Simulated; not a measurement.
All-electron atom: Ta I in [Xe] 4f14 5d3 6s2. Calculated with a radial shooting solver on a logarithmic mesh with Libxc functionals: scalar-relativistic Kohn-Sham, PW91, spin-polarised, spherical densities, finite nucleus; open shells are filled with parallel spins first (spin-orbit coupling, left out, can overturn this in heavy ions); Fermi nuclear charge, rms radius 5.3507 fm.

Unscreened Slater integrals over Kohn-Sham orbitals (cm^-1). They are taken over the spin-up orbitals.

integral    value
F0(5d,5d)   90862
F2(5d,5d)   44951
F4(5d,5d)   28932
F0(5d,6s)   70222
G2(5d,6s)   22422
F0(5d,4f)  121490
F2(5d,4f)   25257
F4(5d,4f)   11562
G1(5d,4f)   10240
G3(5d,4f)  8473.1
G5(5d,4f)  6490.0
F0(5d,5p)  110800
F2(5d,5p)   49716
G1(5d,5p)   56646
G3(5d,5p)   34525
F0(6s,6s)   61340
F0(6s,4f)   80884
G3(6s,4f)  2294.2
F0(6s,5p)   77002
G1(6s,5p)  5662.9
F0(4f,4f)  317450
F2(4f,4f)  151670
F4(4f,4f)   95328
F6(4f,4f)   68631
F0(4f,5p)  186050
F2(4f,5p)   59764
G2(4f,5p)   27850
G4(4f,5p)   22033
F0(5p,5p)  152290
F2(5p,5p)   81815

Derived for the open shells (J is the average intra-shell exchange parameter used in DFT+U). 5d: Racah B = F2/49 - 5 F4/441 = 589.3 cm^-1, C = 35 F4/441 = 2296 cm^-1, C/B = 3.90, F4/F2 = 0.644, J = (F2 + F4)/14 = 5277 cm^-1.

The run behind this took 0.24 s on one thread (processor not recorded).
